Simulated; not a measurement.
Computed with an electronic-structure code on PBE0-D4/def2-TZVP structures; ΔE is electronic, products minus reactants. CCSD(T)/CBS adds triple-zeta CCSD(T) − MP2 to the extrapolated MP2 energy (def2 sets, frozen cores). Functionals use def2-TZVPP. Each species was taken in one conformer, which may not be the lowest.

Consider the isomerisation: `COC1[SiH2][SiH2]1` → `C=CO[SiH2][SiH3]`.

CCSD(T)/CBS gives -47.9 kcal/mol.

Task: Another level gave -52.0 kcal/mol. Which?
A. BLYP-D4/def2-TZVPP
B. RPA@PBE/def2-TZVPP
C. BHLYP/def2-TZVPP
D. HF/def2-TZVPP

Result: C. BHLYP -52.0, RPA@PBE/def2-TZVPP -47.3, BLYP-D4 -48.8, HF/def2-TZVPP -59.0 kcal/mol.

Largest T1 diagnostic among the species: 0.013.

Leaving LDA and LC-ωPBE aside and taking each functional with its dispersion term where it has one, the values, not all of them listed here, spread over 10.0 kcal/mol, from BHLYP-D4 to PBE-D4. LDA lies +4.7 kcal/mol from PBE without D4. In def2-TZVPP, CCSD(T) changes the Hartree–Fock value by +10.9 kcal/mol (the triples alone add +1.4 kcal/mol) and MP2 changes it by +11.7 kcal/mol. From PBE to PBE0 (25 % exact exchange), in def2-TZVPP and without D4, ΔE moves by −1.2 kcal/mol.

CCSD(T)/CBS has its own doubt, a few kJ/mol and more with outer-core shells, so smaller differences from it don't rank the levels.

Wall-clock times of runs on species here (13 atoms): BLYP-D4/def2-TZVPP single point (2 runs), 2.4 to 2.7 s each; CCSD(T)/def2-TZVPP single point (2 runs), 3.6 to 4 min each. They ran on 4 threads of Arm Neoverse V1 or Intel Xeon 6975P-C. The hosts were shared, so the times are rough. The program was a development build.
